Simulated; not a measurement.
System: SnO₂H₃, charge 0, doublet. SnO2H3 (SMILES [OH][SnH][OH], doublet).
B3LYP-D3(BJ)/def2-TZVP minimum from the program:
```
Sn
O 1 1.9815
H 2 0.9648 1 112.38
O 1 1.9978 2 99.46 3 30.93
H 4 0.9634 1 115.28 2 -172.47
H 1 1.7616 2 103.37 3 144.31
```
Charge 0, spin multiplicity 2.

Total energies in hartree. Radicals and triplets start from unrestricted determinants; spin-orbit coupling is neglected. Cores are frozen in correlated methods (noble-gas shells, and filled d and f shells in the p block). Past Kr the def2 sets carry scalar-relativistic core potentials. Where a partner has so few electrons that a lower coupled-cluster level is exact, that level stands in. Spin-orbit terms, left out, reach several kcal/mol for Br and I, and more for heavier atoms.

```tsv
species	HF/def2-TZVPP	CCSD(T)/def2-TZVPP	HF/def2-QZVPP	CCSD(T)/def2-QZVPP	CCSD(T)/def2-SVP	CCSDT(Q)/def2-SVP
1: SnO2H3 (SMILES [OH][SnH][OH], doublet)	-364.89686	-365.51574	-364.90734	-365.57169	-365.16645	-365.16901
2: Sn (triplet)	-213.33992	-213.39742	-213.34066	-213.40091	-213.38486	-213.38510
3: O (triplet)	-74.81563	-74.97674	-74.81863	-74.99407	-74.83747	-74.83766
4: H (doublet)	-0.49981	-0.49981	-0.49998	-0.49998	-0.49928	-0.49928
```

Q: Work out the atomisation energy (electronic, to ground-state atoms) in kcal/mol: take Hartree-Fock from def2-QZVPP, extrapolate the CCSD(T) correlation energy as X^-3 (X = 3, 4), and add CCSDT(Q) - CCSD(T) in def2-SVP. 1 hartree = 627.51 kcal/mol.

A: 
Species 1: correlation (64·(-0.66435) - 27·(-0.61888))/37 = -0.69753; step -0.00256; E1 = -364.90734 + (-0.69753) + (-0.00256) = -365.60743
Species 2: correlation (64·(-0.06025) - 27·(-0.05750))/37 = -0.06226; step -0.00024; E2 = -213.34066 + (-0.06226) + (-0.00024) = -213.40316
Species 3: correlation (64·(-0.17544) - 27·(-0.16111))/37 = -0.18590; step -0.00019; E3 = -74.81863 + (-0.18590) + (-0.00019) = -75.00472
Species 4: correlation (64·(0.00000) - 27·(0.00000))/37 = 0.00000; step +0.00000; E4 = -0.49998 + (0.00000) + (+0.00000) = -0.49998
-1·E1 +1·E2 +2·E3 +3·E4 = 0.69489 hartree = 436.1 kcal/mol.
